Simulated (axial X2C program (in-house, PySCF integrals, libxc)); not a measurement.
# Which molecule has these constants?

All values come from calculations with an in-house relativistic program for diatomic molecules, spin-free (one-electron X2C) or two-component (2c: spin–orbit coupling with atomic mean-field Coulomb and Gaunt terms, which also bring small scalar terms), in Dyall basis sets with cores contracted in-house; open shells are unrestricted.

A two-component CCSD(T) calculation in a Dyall 3-zeta basis gave Re = 3.606 Å, ωe = 216.5 cm⁻¹, De = 1.41 eV, Ω = 0.

Problem. Which molecule is it?
A. LiTl⁺
B. LiBa⁺
C. LiAt⁺
D. LiAu⁺
E. LiRe⁺

Solution. B. The others have LiRe⁺ 2.877 Å and 268.8 cm⁻¹ (Ω = 5/2); LiAt⁺ 2.862 Å and 272.6 cm⁻¹ (Ω = 3/2); LiAu⁺ 2.617 Å and 262.9 cm⁻¹ (Ω = 1/2); LiTl⁺ 3.200 Å and 180.6 cm⁻¹ (Ω = 1/2).

Frozen shells (counts by l): LiBa⁺ Ba 4s3p2d, Li 1s, 10 electrons correlated; LiRe⁺ Re 5s4p2d1f, Li 1s, 7 electrons correlated; LiAt⁺ At 5s4p3d1f, Li 1s, 7 electrons correlated; LiAu⁺ Au 5s4p2d1f, Li 1s, 11 electrons correlated; LiTl⁺ Tl 5s4p2d1f, Li 1s, 13 electrons correlated. Coupled cluster in natural virtuals with an MP2 remainder. Where the outer core of a metal is frozen, bonds come out longer and ionisation energies lower.

Each entry is the lowest single determinant of a limited PBE0 search at one distance. De goes to single-determinant-based atoms at the same level (for ions the charge split of lowest energy) and is withheld (n/a) where an atom does not fit its ground term or J level. Main or longest-lived isotopes. One determinant is a doubtful description, or other states lie close, for LiBa⁺, LiRe⁺; these need not be ground states, and all values refer to the states named. With several unpaired electrons the Ω given is that of one determinant, not necessarily of the lowest component.

Timing: 5 timed runs behind this (inputs of 2 atoms) needed 11 to 44 s of wall time each (median 25 s), on one thread of Arm Neoverse V1 or Intel Xeon 6975P-C (Granite Rapids), where recorded. Some hosts were shared, so the times are rough.
